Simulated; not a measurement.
Final energies of VN in kcal/mol relative to the state "triplet", each level at its own relaxed geometry (unnamed code in def2-TZVP; open shells unrestricted; singlets unrestricted at PBE, unrestricted at r2SCAN, unrestricted at B3LYP (VWN5), unrestricted at PBE0). A few starts can't show that the lowest structure is among them.

A dagger marks a broken-symmetry M_S = 0 solution, which mixes the singlet with higher spin states; where it is the zero, the whole column rests on it.

The multiplicity alone is fixed; the levels may sit in different spatial states of the open shells. CCSD(T) was run as well and is left out as doubtful (T1 = 0.124).

The structure taken as zero, at PBE0/def2-TZVP:

```xyz
2

V     -0.0119    -0.0167    -0.7616
N      0.0119     0.0167     0.7616
```
Charge 0, spin multiplicity 3.

```csv
state,ends at PBE0 as,PBE,r2SCAN,B3LYP (VWN5),PBE0
singlet,bonds of the start (C∞v),8.2†,10.0†,6.0†,8.0†
quintet,bonds of the start (C∞v),44.1,39.3,38.5,36.6
triplet,bonds of the start (C∞v),0.0,0.0,0.0,0.0
```

singlet at PBE0: With <S²> = 1.02, this M_S = 0 solution mixes singlet and triplet and is not a pure singlet.
